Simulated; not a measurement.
The numbers below are computed, except where a source is named.
At2+, configuration [Hg] 6p3. Code: a radial shooting solver on a logarithmic mesh with Libxc functionals. Model: non-relativistic Kohn-Sham, PBE, spin-polarised, spherical densities, point nucleus; open shells are filled with parallel spins first (spin-orbit coupling, left out, can overturn this in heavy ions); relativity is left out, which matters for an element this heavy.

Normalised radial functions P(r) = r R(r), r in bohr:

```
   r/bohr * 5p down, o 5d down, + 6p up (the largest magnitude, 1.23, reaches the edge; | marks zero, & curves that meet)
0.0008007                             &
0.0009247                             &
 0.001076                             &
 0.001253                             &
 0.001459                             &
 0.001698                             &
 0.001961                             &
 0.002283                             &
 0.002658                             &
 0.003095                             &
 0.003603                             &
 0.004194                             &
 0.004844                             &*
 0.005639                             &*
 0.006564                             &*
 0.007642                             &*
 0.008897                             o+*
  0.01027                             o+*
  0.01196                             o+ *
  0.01392                             o+ *
  0.01621                             o+  *
  0.01887                             |o+  *
  0.02179                             |o+   *
  0.02537                             |o+   *
  0.02954                             | o+   *
  0.03439                             | o+   *
  0.04003                             |  &   *
  0.04623                             | + o  *
  0.05382                             | +  &
  0.06266                             |+ *  o
  0.07294                             &       o
  0.08492                         *  +|       o
  0.09886                      *   +  |        o
   0.1142                   *      +  |       o
   0.1329                   *     +   |     o
   0.1547                    *     +  |   o
   0.1801                        *  +o|
   0.2097                        o    |+*
   0.2422                    o        |  +    *
   0.2819                 o           |    +       *
   0.3282                o            |    +         *
   0.3821                   o         |   +       *
   0.4448                        o    |+   *
   0.5137                         * + | o
    0.598              *        +     |         o
   0.6962      *              +       |                o
   0.8105  *                  +       |                     o
   0.9436   *                    +    |                       o
     1.09      *                     +|                      o
    1.269            *                |    +              o
    1.477                  *          |         +    o
    1.719                       *     |          o  +
    2.002                          *  |      o         +
     2.33                            *|   o           +
    2.691                             * o            +
    3.133                             *o         +
    3.647                             &       +
    4.246                             &    +
    4.943                             & +
    5.708                             &+
    6.645                             &
    7.736                             &
```

5p down: eigenvalue -128.03 eV, 3 radial nodes at r = 0.0720, 0.202, 0.482 bohr, <r> = 0.933 bohr, 90 % of the charge inside 1.33 bohr. 5d down: eigenvalue -62.910 eV, 2 radial nodes at r = 0.177, 0.492 bohr, <r> = 1.10 bohr, 90 % of the charge inside 1.62 bohr. 6p up: eigenvalue -23.749 eV, 4 radial nodes at r = 0.0718, 0.200, 0.467, 1.11 bohr, <r> = 2.41 bohr, 90 % of the charge inside 3.45 bohr.

The calculation behind this needed 0.26 s (wall time) on one thread (processor not recorded).
